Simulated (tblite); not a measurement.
Problem. Write a Z-matrix for `C[Si]1(C(F)=C(F)F)C[SiH2]C1` as optimised with GFN2-xTB.

Solution. 
Z-matrix in Å and degrees, rows numbered from 1:
```
C 
Si  1  1.8945
C   2  1.9102  1  106.11
F   3  1.3501  2  117.98  1    -0.26
C   3  1.3210  2  123.92  1   179.96
F   5  1.3322  3  121.91  2    -0.14
F   5  1.3300  3  128.28  2   179.94
C   2  1.9169  1  118.86  3   127.30
Si  8  1.9248  2   91.80  1   122.54
C   2  1.9168  1  118.88  3  -127.15
H   1  1.0859  2  111.25  3   -60.37
H   1  1.0848  2  110.70  3   179.60
H   1  1.0859  2  111.28  3    59.51
H   8  1.0861  2  114.37  1     4.56
H   8  1.0858  2  115.28  1  -119.56
H   9  1.4594  8  114.71  2   116.31
H   9  1.4648  8  113.38  2  -114.69
H  10  1.0860  2  114.46  1    -4.36
H  10  1.0856  2  115.15  1   119.70
```

Si9 (SiH2 silicon) has angles from 88.0° to 114.7°. The C–F distances run from 1.330 Å (C5–F7, drawn single) to 1.350 Å (C3–F4, drawn single), a spread of 0.020 Å. Si2 (four-coordinate silicon) has angles from 88.4° to 118.9°. Of the pairs four or more bonds apart, F6···Si9 is among the closest relative to their van der Waals radii: 3.54 Å, 99 % of the sum of Bondi's values.

Computed geometry: GFN2-xTB, gas phase.

Point group: Cs (tolerance 0.08 Å). Its GFN2-xTB frequencies are all real (lowest 26 cm⁻¹). One conformer, not necessarily the lowest (C1–Si2–C3–F4 0°).

Wall-clock times with 19 atoms in the input: GFN2-xTB harmonic vibrations run, 3.6 s; GFN2-xTB geometry optimisation, 5.4 s. They ran on one thread of Intel Xeon at 2.5 GHz. Each time covers all that its run computed. The hosts were shared with other jobs, which can slow a run.
